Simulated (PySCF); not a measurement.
# Electron correlation in Po⁺ (polonium, charge +1)

[Xe] 4f14 5d10 6s2 6p3, high-spin 4S determinant. Computed with PySCF 2.14 in ANO-RCC-VTZP (8s7p5d3f2g, 93 functions), with the spin-free X2C one-electron Hamiltonian (Gaussian nucleus). Frozen: [Xe] 4f14 5d10; 5 electrons correlated.

```csv
level,correlation energy (mhartree)
CCSD,-62.30
(T),-1.60
CCSD(T),-63.90
```

Diagnostics: T1 = 0.0029, D1 = 0.0066, largest double amplitude 0.045.

Is a single reference adequate?

Yes, within this model without spin-orbit coupling: T1 lies below 0.03 and no double amplitude reaches 0.07.

Spin-orbit coupling is strong in this species, so the high-spin LS determinant is a model state.
